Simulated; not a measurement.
Input (B2PLYP/def2-TZVPD):

Input:
```yaml
crystal:
  periodic: [false, false, false]
  atoms:
    - {symbol: C, position_ang: [-1.14981457, -0.05477791, -0.04502006]}
    - {symbol: Si, position_ang: [0.54785519, 0.02610017, 0.02145083]}
    - {symbol: H, position_ang: [-1.76847219, 0.83159725, -0.09957680]}
    - {symbol: H, position_ang: [-1.68390593, -0.99607076, -0.03559828]}
    - {symbol: H, position_ang: [1.39794796, -1.17454559, 0.09584332]}
    - {symbol: H, position_ang: [1.28334497, 1.30228411, 0.00914054]}
basis:
  gaussian:
    orbitals: def2-TZVPD
hamiltonian:
  xc: {name: B2PLYP}
total_charge: 1
magnetization: {spin_polarized: true, initial_magnetization: 1}
correlation: {electrons: outside_noble_gas}
```

End of the output:

```
integrals: 0.08 GiB planned
797 factors; integrals over basis functions are off by at most 1.1e-3 eV
mean field: 0.46 GiB planned
mean field evaluation 1: about -8944.1718 eV, gradient 5.3e1 eV
mean field evaluation 2: about -8944.1892 eV, gradient 5.3e1 eV
mean field evaluation 4: about -8962.9762 eV, gradient 8.6e0 eV
mean field evaluation 8: about -8963.4590 eV, gradient 2.8e-1 eV
mean field evaluation 16: about -8963.4606 eV, gradient 7.3e-5 eV
mean field evaluation 32: about -8959.1493 eV, gradient 5.6e-4 eV
mean field evaluation 64: about -8918.1368 eV, gradient 2.9e1 eV
mean field -8963.46060308 eV, -329.4011015113 hartree, gradient 5.3e-6 eV, S^2 0.753623; 3 other end points of the search recorded, 0 dependent functions left out
6 core orbitals not correlated
reference -8963.46073951 eV, -329.4011065251 hartree; 6, 5 occupied and 104, 105 virtual orbitals, 797 factors
second order -7.59798349 eV of doubles, -0.00000000 eV of singles
Total energy: -8965.51219505 eV, -329.4764961258 hartree
```
